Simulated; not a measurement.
Cost and result up the ladder for Ge₅C (6 atoms). The state is a singlet with charge 0. Geometry: PBE-D4/def2-SVP.

| atom | x (Å) | y (Å) | z (Å) |
| --- | --- | --- | --- |
| Ge1 | -1.620 | 0.528 | 0.934 |
| Ge2 | -0.422 | -1.865 | 0.361 |
| Ge3 | 0.094 | 1.771 | -0.801 |
| Ge4 | 0.952 | 0.274 | 1.280 |
| Ge5 | 1.473 | -0.571 | -1.131 |
| C6 | -0.477 | -0.138 | -0.642 |

The program on 4 threads of Intel Xeon 6975P-C on a shared host. Times are rough, and most runs start from the orbitals of an earlier one. r2SCAN0-D4/def2-TZVPD serves as the yardstick here, not as an exact answer. Differences are given only for rows in sets of like size (and for xTB, whose basis is part of the method), since another set adds its own error. Binding counts from free atoms at the same level (Ge triplet, C triplet; other spins of the atoms weren't run), without zero-point energy or a counterpoise term.

The 6-31G sets use Cartesian d functions. B3LYP takes the VWN-RPA correlation. Correlated methods freeze 46 core orbitals; core or outer-core shells of Ge are correlated, in sets that lack core-valence functions. The rows differ in basis, and correlated rows in double-zeta sets carry the largest basis error. The structure comes from a short search, and lower isomers may exist.

Correlated methods converge slowly with the basis, most of all in double-zeta sets.

```json
{"level": "PBE0-D4/def2-SVP", "functions": "174", "binding energy per atom (eV)": "3.50", "difference from r2SCAN0-D4/def2-TZVPD (eV)": "–"}
{"level": "CCSD(T)/def2-SVP", "functions": "174", "binding energy per atom (eV)": "3.10", "difference from r2SCAN0-D4/def2-TZVPD (eV)": "–"}
{"level": "r2SCAN0-D4/def2-TZVPD", "functions": "307", "binding energy per atom (eV)": "3.42", "difference from r2SCAN0-D4/def2-TZVPD (eV)": "0.00"}
{"level": "r2SCAN-D4/def2-TZVP (with forces)", "functions": "271", "binding energy per atom (eV)": "3.56", "difference from r2SCAN0-D4/def2-TZVPD (eV)": "0.14"}
{"level": "PBE-D4/def2-SVP", "functions": "174", "binding energy per atom (eV)": "3.70", "difference from r2SCAN0-D4/def2-TZVPD (eV)": "–"}
{"level": "HF/6-31G", "functions": "154", "binding energy per atom (eV)": "1.45", "difference from r2SCAN0-D4/def2-TZVPD (eV)": "–"}
{"level": "RPA@PBE/def2-TZVP", "functions": "271", "binding energy per atom (eV)": "3.14", "difference from r2SCAN0-D4/def2-TZVPD (eV)": "-0.27"}
{"level": "PBE-D4/def2-TZVP", "functions": "271", "binding energy per atom (eV)": "3.71", "difference from r2SCAN0-D4/def2-TZVPD (eV)": "0.29"}
{"level": "B3LYP-D4/6-31G", "functions": "154", "binding energy per atom (eV)": "3.21", "difference from r2SCAN0-D4/def2-TZVPD (eV)": "–"}
{"level": "PBE0-D4/def2-TZVP", "functions": "271", "binding energy per atom (eV)": "3.53", "difference from r2SCAN0-D4/def2-TZVPD (eV)": "0.11"}
{"level": "PBE0-D4/def2-TZVPD", "functions": "307", "binding energy per atom (eV)": "3.53", "difference from r2SCAN0-D4/def2-TZVPD (eV)": "0.11"}
{"level": "B3LYP-D4/def2-TZVP", "functions": "271", "binding energy per atom (eV)": "3.37", "difference from r2SCAN0-D4/def2-TZVPD (eV)": "-0.05"}
{"level": "r2SCAN0-D4/def2-TZVP", "functions": "271", "binding energy per atom (eV)": "3.42", "difference from r2SCAN0-D4/def2-TZVPD (eV)": "0.00"}
{"level": "PBE-D4/def2-TZVPD", "functions": "307", "binding energy per atom (eV)": "3.72", "difference from r2SCAN0-D4/def2-TZVPD (eV)": "0.30"}
```

Task: Estimate how long each takes.

Result: PBE-D4/def2-SVP 1.3 s; HF/6-31G 1.8 s; B3LYP-D4/6-31G 2.4 s; PBE-D4/def2-TZVP 2.5 s; PBE0-D4/def2-SVP 3.1 s; PBE-D4/def2-TZVPD 3.2 s; RPA@PBE/def2-TZVP 6 s; r2SCAN-D4/def2-TZVP (with forces) 6.5 s; B3LYP-D4/def2-TZVP 7 s; PBE0-D4/def2-TZVP 9 s; PBE0-D4/def2-TZVPD 9 s; r2SCAN0-D4/def2-TZVP 9.5 s; r2SCAN0-D4/def2-TZVPD 13 s; CCSD(T)/def2-SVP 23 s. On shared hardware such times vary by a factor of up to 3.
